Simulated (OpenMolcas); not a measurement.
**Cm VII: effect of the basis set**

```yaml
Program: OpenMolcas
Method: CASSCF
Active_space: 4 electrons in 7 orbitals (5f)
State_averaging: 2S+1 = 5 even, 35 roots; 2S+1 = 3 even, 210 roots (159 in the spin-orbit step); 2S+1 = 1 even, 196 roots (105 in the spin-orbit step)
Spin-orbit_coupling: state interaction with AMFI integrals over the reference wave functions, term energies averaged over their components
```

A. ANO-RCC-MB [7s6p4d2f], DKH2, point nucleus; cost of the order of 4 core-minutes
B. ANO-RCC-VDZP [8s7p5d3f1g], DKH2, point nucleus; cost about 2.9 core-minutes
C. ANO-RCC-VTZP [9s8p6d4f2g1h], DKH2, point nucleus; cost about 2.5 core-minutes
D. ANO-RCC-VQZP [10s9p7d5f3g2h], DKH2, point nucleus; cost about 3 core-minutes

Energies in eV above 5f4 5I4.

```tsv
Level	A	B	C	D
5f4 5I4	0.0000	0.0000	0.0000	0.0000
5f4 5I5	0.6907	0.9274	0.9102	0.8960
5f4 5I6	1.3001	1.7161	1.6880	1.6662
5f4 5I7 [68 %]	1.7946	2.3177	2.2857	2.2644
5f4 5F1	2.0258	2.4332	2.4132	2.4109
5f4 5F3 [64 %]	2.3857	2.8769	2.8533	2.8506
5f4 5G2 [59 %]	2.6007	3.0784	3.0570	3.0598
5f4 5S2 [57 %]	2.6645	3.2442	3.2145	3.2069
5f4 5G3 [54 %]	2.7232	3.2341	3.2117	3.2150
5f4 3K6(1)	2.7822	3.4442	3.4101	3.4012
5f4 3L7 [51 %]	2.9860	3.6840	3.6477	3.6368
5f4 5F4 [68 %]	3.1068	3.8301	3.7906	3.7754
5f4 5G4 [66 %]	3.6496	4.4581	4.4155	4.4037
5f4 3G3(1) [53 %]	3.7222	4.5556	4.5123	4.5013
5f4 3P1 [56 %]	3.9733	4.8538	4.8093	4.8006
```

Among A to D the level of the table that moves most is 5f4 3P1 [56 %], by 7100 cm-1 (lowest in A, highest in B).

High states are left out of the spin-orbit mixing, so the order of close 5f levels may be wrong. Without dynamic correlation excited terms often stand tens of per cent too high (terms of higher spin than the ground term too low), and those without a measured partner can miss by more than the paired ones. The basis is small and was not contracted for so high a charge (holds for A; B). Only configurations of the active space appear. Levels that lie high or do not pair safely by name in every column are left out.

A share in square brackets marks a mixed level and gives the weight of the term that names it, the lowest over the columns. A number in round brackets counts repeated terms of one configuration in the order of the reference energies.

Hardware used for the timed runs behind this: one thread of various Arm Neoverse and Intel Xeon processors (where recorded). Some hosts were shared with other jobs.
